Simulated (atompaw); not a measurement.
**u(r) = r·R(r): atom against pseudo-atom (americium)**

Columns: radius, all-electron u(r) and pseudo u(r) of the 6d shell (level -1.18 eV) of americium in the configuration [Xe] 4f14 5d10 5f7 6s2 6p6 6d0 7s2 7p0; PBE, scalar-relativistic, PAW (atompaw) scheme, atompaw 4.2.0.5.

```json
{"r (bohr)": "0.115", "all-electron": "-0.0690", "pseudo": "0.0003"}
{"r (bohr)": "0.231", "all-electron": "0.1332", "pseudo": "0.0025"}
{"r (bohr)": "0.346", "all-electron": "0.0690", "pseudo": "0.0084"}
{"r (bohr)": "0.462", "all-electron": "-0.0985", "pseudo": "0.0193"}
{"r (bohr)": "0.577", "all-electron": "-0.2029", "pseudo": "0.0363"}
{"r (bohr)": "0.692", "all-electron": "-0.2161", "pseudo": "0.0598"}
{"r (bohr)": "0.808", "all-electron": "-0.1618", "pseudo": "0.0903"}
{"r (bohr)": "0.923", "all-electron": "-0.0728", "pseudo": "0.1266"}
{"r (bohr)": "1.038", "all-electron": "0.0278", "pseudo": "0.1681"}
{"r (bohr)": "1.154", "all-electron": "0.1269", "pseudo": "0.2136"}
{"r (bohr)": "1.269", "all-electron": "0.2155", "pseudo": "0.2608"}
{"r (bohr)": "1.385", "all-electron": "0.2923", "pseudo": "0.3087"}
{"r (bohr)": "1.500", "all-electron": "0.3555", "pseudo": "0.3545"}
{"r (bohr)": "1.615", "all-electron": "0.4065", "pseudo": "0.3971"}
{"r (bohr)": "1.731", "all-electron": "0.4468", "pseudo": "0.4354"}
{"r (bohr)": "1.846", "all-electron": "0.4772", "pseudo": "0.4676"}
{"r (bohr)": "1.962", "all-electron": "0.4998", "pseudo": "0.4936"}
{"r (bohr)": "2.077", "all-electron": "0.5155", "pseudo": "0.5130"}
{"r (bohr)": "2.192", "all-electron": "0.5258", "pseudo": "0.5260"}
{"r (bohr)": "2.308", "all-electron": "0.5316", "pseudo": "0.5336"}
{"r (bohr)": "2.423", "all-electron": "0.5339", "pseudo": "0.5363"}
{"r (bohr)": "2.538", "all-electron": "0.5333", "pseudo": "0.5353"}
{"r (bohr)": "2.654", "all-electron": "0.5304", "pseudo": "0.5316"}
{"r (bohr)": "2.769", "all-electron": "0.5258", "pseudo": "0.5263"}
{"r (bohr)": "2.885", "all-electron": "0.5197", "pseudo": "0.5198"}
{"r (bohr)": "3.000", "all-electron": "0.5126", "pseudo": "0.5127"}
```

Problem. How many radial nodes do the two functions have?

Solution. The all-electron 6d function has n − l − 1 = 3; the pseudo-wave has 0, since the states of the same l below it are removed with the core.

Problem. Where does each function peak?

Solution. Outermost all-electron maximum near 2.42 bohr, pseudo maximum near 2.42 bohr (to the table’s step).

Problem. Is the pseudo-wave norm-conserving?

Solution. No, it belongs to a PAW set: the norm inside the radius is not constrained, and the difference is carried by the augmentation charge.

Cost: the atompaw run behind this took 25 s of wall time on one thread (processor not recorded).
